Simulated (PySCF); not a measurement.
Run times: curium in ANO-RCC-VTZP

Measured wall times of calculations with PySCF 2.14 in ANO-RCC-VTZP (9s8p6d4f2g1h, 120 functions), with the spin-free X2C one-electron Hamiltonian (Gaussian nucleus), run from one Python driver. Hardware: 2 threads of Neoverse-V1 on a shared host, 2.6 GiB allowed. The two-electron integrals over 120 functions were computed once and kept in memory (71 CPU seconds with the set-up); the times below exclude them. Kohn-Sham runs start from converged Hartree-Fock orbitals.

Launch command (the driver calls PySCF for each step listed in the task file):

```bash
OMP_NUM_THREADS=2 python atomrun2.py TASK.json OUT
```

```tsv
species	step	iterations	wall time (s)
Cm³⁺ [Rn] 5f7	UHF with spin-orbit constants	1	1.7
Cm³⁺ [Rn] 5f7	LDA	7	2.4
Cm³⁺ [Rn] 5f7	PBE	7	4.3
Cm³⁺ [Rn] 5f7	PBE0	6	4.7
Cm³⁺ [Rn] 5f7	r2SCAN	7	8.8
Cm³⁺ [Rn] 5f7	MP2 (15 electrons)		0.91
```

Task: Roughly how long does MP2 (33 electrons) take for Cm³⁺ [Rn] 5f7 here?

Result: About 1.6 s.

Peak memory of the process: 0.77 GiB. Times on a shared host vary from run to run.
